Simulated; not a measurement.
All-electron atom: Bk78+ in [Ar] 3d1 (the NIST ground configuration). Method: scalar-relativistic Kohn-Sham, PBEsol, spin-polarised, spherical densities, finite nucleus; open shells are filled with parallel spins first (spin-orbit coupling, left out, can overturn this in heavy ions); Fermi nuclear charge, rms radius 5.82 fm (estimated from 0.836 A^(1/3) + 0.57 fm); computed with a radial shooting solver on a logarithmic mesh with Libxc functionals.

Normalised radial functions P(r) = r R(r), r in bohr:

```
   r/bohr * 2p down (the largest magnitude, 4.34, reaches the edge; | marks zero)
 0.001217 |*
 0.001511 |*
  0.00186 | *
 0.002309 | *
 0.002865 |  *
 0.003556 |   *
 0.004378 |     *
 0.005434 |       *
 0.006744 |          *
 0.008303 |              *
  0.01031 |                   *
  0.01279 |                         *
  0.01587 |                                *
  0.01954 |                                       *
  0.02426 |                                              *
   0.0301 |                                                   *
  0.03736 |                                                      *
    0.046 |                                                    *
  0.05709 |                                              *
  0.07085 |                                    *
  0.08794 |                        *
   0.1083 |             *
   0.1344 |     *
   0.1668 | *
   0.2053 |*
   0.2548 *
   0.3163 *
   0.3925 *
```

2p down: eigenvalue -27271 eV, 0 radial nodes, <r> = 0.0495 bohr, 90 % of the charge inside 0.0810 bohr.

Timing: the run behind this needed 0.14 s on one thread (processor not recorded).
